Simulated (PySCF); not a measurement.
## Orbital energies and ionisation energy

Compound: C5H8F4O.
Atom-mapped SMILES: `[CH3:1][CH2:2][O:3][CH2:4][C@H:5]([F:6])[C:7]([F:8])([F:9])[F:10]` (hydrogens: H11, H12, H13 on C1; H14, H15 on C2; H16, H17 on C4; H18 on C5)

Cartesian coordinates in Å at the PBE0-D3(BJ)/def2-SVP level; atoms count from 1:
```xyz
18
C5H8F4O angstrom
C      2.6583    0.2298   -0.4857
C      1.4454    1.0820   -0.1672
O      0.4633    0.4090    0.5802
C     -0.2552   -0.5539   -0.1163
C     -1.4424   -0.9728    0.7264
F     -2.0232   -2.0618    0.1385
C     -2.5212    0.0947    0.8605
F     -3.5844   -0.4033    1.4888
F     -2.0800    1.1384    1.5546
F     -2.9213    0.5300   -0.3364
H      3.0976   -0.1755    0.4383
H      2.4105   -0.6145   -1.1472
H      3.4240    0.8334   -0.9960
H      0.9989    1.4821   -1.0999
H      1.7400    1.9459    0.4473
H      0.3290   -1.4725   -0.3168
H     -0.6201   -0.1733   -1.0914
H     -1.1084   -1.2332    1.7447
```

Level: PBE0/def2-SVPD (PySCF). Frontier orbitals with their largest atomic shares (Löwdin; up to four atoms above 4 %):

```tsv
orbital	ε (eV)	main atoms
HOMO−3	-10.33	F6 24 %, C5 17 %, C7 12 %, F9 8 %
HOMO−2	-10.14	F6 18 %, C5 15 %, C4 14 %, C2 10 %
HOMO−1	-9.39	O3 37 %, C2 17 %, C1 8 %, C4 8 %
HOMO	-8.02	?
LUMO	0.54	C1 20 %, C2 12 %, C4 10 %, H13 8 %
LUMO+1	0.87	C5 20 %, F6 18 %, H18 14 %, C7 7 %
LUMO+2	1.20	O3 10 %, H12 9 %, C1 8 %, F9 8 %
```

Question: What vertical ionisation energy does ΔSCF give, and how far is −ε(HOMO) from it?

Answer: ΔSCF: 10.15 eV (979 kJ/mol; threshold wavelength 122 nm); ⟨S²⟩ of the doublet left behind is 0.755, against 0.75 for a pure doublet. −ε(HOMO) is 8.02 eV, 2.13 eV below it. In exact Kohn–Sham theory the two would be equal; PBE0 (global hybrid, 25 % exact exchange) falls short of its own ΔSCF value by 21 %.

Question: On which atoms does the HOMO lie?

Answer: O3 (ether oxygen) 57 %, C4 (sp3 carbon bound to oxygen) 10 %, C2 (sp3 carbon bound to oxygen) 8 %, C1 (methyl carbon) 8 %, so more than half of it is on one atom. The HOMO−1 lies 1.37 eV lower.

Question: With α = 70.1 au, estimate the like-pair dispersion coefficient by London's formula C6 = (3/4)α²I.

Answer: I = 0.3729 Eh, so C6 ≈ 1370 au, a rough estimate.

Question: How many of the 10 lowest singlet excitations (vertical TDDFT, same level) lie below the ionisation energy?

Answer: All 10; they run from 7.35 to 9.36 eV.

Question: What total energies stand behind the ΔSCF value?

Answer: E(N) = -668.79167 Eh and E(N − 1) = -668.41882 Eh at the same geometry, 0.37285 Eh apart.

Isolated species at its PBE0-D3(BJ)/def2-SVP geometry (one conformer only).

The TDDFT PBE0/def2-SVPD run behind this (18 atoms in its input) needed 6.6 min (wall time) on one thread of Intel Xeon at 2.5 GHz, with a peak memory of 1.2 GiB. The host was shared with other jobs, which can slow a run.
